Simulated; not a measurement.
Values are calculated unless marked as measured or tabulated.
Isoelectronic series with 19 electrons, each ion in its NIST ground configuration. Level of theory: scalar-relativistic Kohn-Sham, r2SCAN, spin-polarised, spherical densities, finite nucleus; open shells are filled with parallel spins first (spin-orbit coupling, left out, can overturn this in heavy ions); meta-GGA in the generalised Kohn-Sham scheme; Fermi nuclear charge, rms radius of each element as measured or else 0.836 A^(1/3) + 0.57 fm (a radial shooting solver on a logarithmic mesh with Libxc functionals). Total energies (hartree) and mean radii <r> (bohr) (* marks an orbital that is empty in some or all of the ions):

| ion | configuration | E (hartree) | 4s up* | 3p down |
|---|---|---|---|---|
| K | [Ar] 4s1 | -602.27879 | 4.965 | 1.431 |
| Co8+ | [Ar] 3d1 | -1372.13285 | 1.605 | 0.7307 |
| Br16+ | [Ar] 3d1 | -2476.85028 | 1.015 | 0.4917 |
| Tc24+ | [Ar] 3d1 | -3926.16476 | 0.7452 | 0.3705 |
| Sb32+ | [Ar] 3d1 | -5734.40810 | 0.5875 | 0.2967 |
| Pr40+ | [Ar] 3d1 | -7920.6110 | 0.4830 | 0.2467 |
| Ho48+ | [Ar] 3d1 | -10509.5343 | 0.4082 | 0.2106 |
| Re56+ | [Ar] 3d1 | -13533.5224 | 0.3515 | 0.1831 |
| Bi64+ | [Ar] 3d1 | -17034.9625 | 0.3069 | 0.1615 |
| Pa72+ | [Ar] 3d1 | -21070.3458 | 0.2704 | 0.1440 |
| Es80+ | [Ar] 3d1 | -25717.1327 | 0.2398 | 0.1294 |
| Bh88+ | [Ar] 3d1 | -31084.5552 | 0.2134 | 0.1172 |

Cost: 12 timed runs behind this took 0.16 to 0.25 s of wall time each (median 0.16 s), on one thread (processor not recorded).
